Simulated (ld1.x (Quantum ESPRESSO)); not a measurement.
## Transferability test, TM potential for Ac (Z = 89)

| Quantity | Value |
| --- | --- |
| Element | actinium |
| Generator | ld1.x (Quantum ESPRESSO) 7.5 |
| Type | norm-conserving Troullier–Martins (Kleinman–Bylander form) |
| Functional | Wu–Cohen |
| Relativity | fully relativistic |
| Frozen core | [Xe] 4f14 5d10 |
| Valence charge | 11 |
| Reference configuration | 6s2 6p6 6d1 7s2 7p0 |
| Partial waves | 6s (bound): rc 1.65 bohr; 6p (bound): rc 3.50 bohr; 5f channel at 0.25 Ry: rc 3.10 bohr; 6d (bound): rc 3.90 bohr |
| Local potential | the d channel |
| Core correction | a·sin(br)/r model core inside 1.00 bohr |

Open shells are filled in proportion to 2j + 1 (rel_dist='average').

Occupied shells without a wave of their own: 7s. They enter only through the test configuration that unscreens the potential, and ld1.x also counts them in the model core charge.

Energies are relative to the spin-unpolarised reference configuration 6s2 6p6 6d1 7s2 7p0; without spin polarisation the order of configurations can differ from experiment. Not all tests gave a result: 1 of 7 tests not solved or not reliable. Left out of the table: 6s1 6p6 6d1 7s2 7p0 (solver errors, printed error -31.3 eV). The d channel is local and has no spin–orbit splitting in the pseudo-atom.

ld1.x takes every shell without a wave as core, so the model core holds the 7s electrons as well and exchange and correlation see them twice. This cancels in the reference configuration, but the file is broken for other ones, and its errors say nothing about a proper core correction.

```
valence configuration  charge  ΔE all-electron (eV)  error AE − PS (meV)
  6s2 6p6 6d1 7s1 7p0      +1                 6.296                -1416
  6s2 6p6 6d1 7s0 7p0      +2                17.475                -4341
  6s2 6p6 6d0 7s0 7p0      +3                34.462                -6057
  6s2 6p6 6d2 7s0 7p0      +1                 7.585                -2940
  6s2 6p6 6d1 7s0 7p2       0                 5.797                -2609
  6s2 6p6 6d0 7s2 7p1       0                 1.397                  +79
```

These tests converged, but a pseudo level misses the all-electron one widely, so the file describes the atom poorly there or has found another state: 6s2 6p6 6d1 7s1 7p0: 7s by 2.0 eV; 6s2 6p6 6d1 7s0 7p0: empty 7s by 4.1 eV; 6s2 6p6 6d0 7s0 7p0: empty 7s by 5.4 eV; 6s2 6p6 6d2 7s0 7p0: 6p by 2.1 eV.

The potential misses its own reference levels by up to 0.9 eV.

Time and hardware: the run behind this took 3.5 s of wall time on one thread (processor not recorded).
